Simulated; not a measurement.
The numbers below are computed, except where a source is named.
Os4+, 72 electrons, occupied as [Xe] 4f14 5d4. Level of theory: scalar-relativistic Kohn-Sham, PW91, spin-unpolarised, spherical densities, finite nucleus; Fermi nuclear charge, rms radius 5.4126 fm (a radial shooting solver on a logarithmic mesh with Libxc functionals).

Unscreened Slater integrals over Kohn-Sham orbitals (cm^-1). Empty in this configuration: 6s.

integral,value
"F0(5d,5d)",128840
"F2(5d,5d)",68064
"F4(5d,5d)",45431
"F0(5d,5p)",145210
"F2(5d,5p)",72829
"G1(5d,5p)",87573
"G3(5d,5p)",54446
"F0(5d,4f)",164740
"F2(5d,4f)",39883
"F4(5d,4f)",18890
"G1(5d,4f)",14162
"G3(5d,4f)",12973
"G5(5d,4f)",10282
"F0(5d,5s)",151080
"G2(5d,5s)",57380
"F0(5d,6s)",97418
"G2(5d,6s)",24135
"F0(5p,5p)",171890
"F2(5p,5p)",93004
"F0(5p,4f)",210540
"F2(5p,4f)",66798
"G2(5p,4f)",27453
"G4(5p,4f)",22703
"F0(5p,5s)",182990
"G1(5p,5s)",122430
"F0(5p,6s)",102810
"G1(5p,6s)",9364.9
"F0(4f,4f)",363200
"F2(4f,4f)",177850
"F4(4f,4f)",112690
"F6(4f,4f)",81395
"F0(4f,5s)",235610
"G3(4f,5s)",34849
"F0(4f,6s)",110580
"G3(4f,6s)",4106.6
"F0(5s,5s)",197340
"F0(5s,6s)",104750
"G0(5s,6s)",5405.1
"F0(6s,6s)",84548

Derived for the open shells (J is the average intra-shell exchange parameter used in DFT+U). 5d: Racah B = F2/49 - 5 F4/441 = 874.0 cm^-1, C = 35 F4/441 = 3606 cm^-1, C/B = 4.13, F4/F2 = 0.667, J = (F2 + F4)/14 = 8107 cm^-1.

The run behind this took 0.12 s on one thread (processor not recorded).
